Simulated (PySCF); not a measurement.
C$_{3}$H$_{8}$Cl$_{2}$GaN (SMILES CC[N](C)[Ga]([Cl])[Cl]), singlet, at a GFN2-xTB geometry (such geometries of metal compounds can be far from the true shape), atoms displaced at random by about 0.08 Å a coordinate. Base run: TPSS/STO-3G, gradient in PySCF.

Input for PySCF:
```python
from pyscf import gto, scf, dft

mol = gto.M(
    atom='''
Ga    0.36595336   -0.21347385    0.25630373
Cl    1.51715492    1.41149678    0.91991821
Cl    1.24515660   -1.98427701    0.35095688
N    -1.50517884    0.00813539   -0.32086716
C    -2.06052135   -1.06731381   -0.50857794
C    -2.02176621    1.27265406   -0.40877554
C    -1.74353661    1.81183742   -1.77271958
H    -2.23072384   -0.73947274   -1.77119963
H    -3.25599694   -1.15889193   -0.28759022
H    -1.72475990   -1.96499170   -0.52175484
H    -2.88807641    1.38247208   -0.14830176
H    -1.59328076    2.01839561    0.24877626
H    -2.17985696    1.02895410   -2.63019071
H    -1.94672345    2.78392481   -2.08340749
H    -0.57747847    1.75019526   -2.14446331
''',
    basis='sto-3g',
    verbose=3,
)

mf = dft.RKS(mol)
mf.xc = 'tpss'
mf.kernel()
g = mf.nuc_grad_method()
grad = g.kernel()
```

The coordinate followed is x of atom 1.

The base run was repeated with changes; each row names its change, and settings that it needs were set with it.

| change | dE/dx (Eh/bohr) | net force (Eh/bohr) |
|---|---|---|
| base | 0.071838 | 0.000212 |
| grids.level = 0; grid_response = on | 0.074819 | 0.000000 |
| finite difference step (bohr) = 0.05; conv_tol = 1e-11 | 0.071873 | - |
| finite difference step (bohr) = 1e-3; conv_tol = 1e-11 | 0.071879 | - |
| finite difference step (bohr) = 1e-4; conv_tol = 1e-11 | 0.071879 | - |
| grid_response = on | 0.071878 | 0.000000 |
| density fitting = on | 0.071827 | 0.000212 |
| conv_tol = 1e-4 | 0.071371 | 0.000212 |
| grids.level = 5; grid_response = on | 0.071882 | 0.000000 |
| conv_tol = 1e-11 | 0.071840 | 0.000212 |
| finite difference step (bohr) = 0.2; conv_tol = 1e-11 | 0.071853 | - |
| conv_tol = 1e-6 | 0.071858 | 0.000212 |

The net force is zero for an exact gradient.
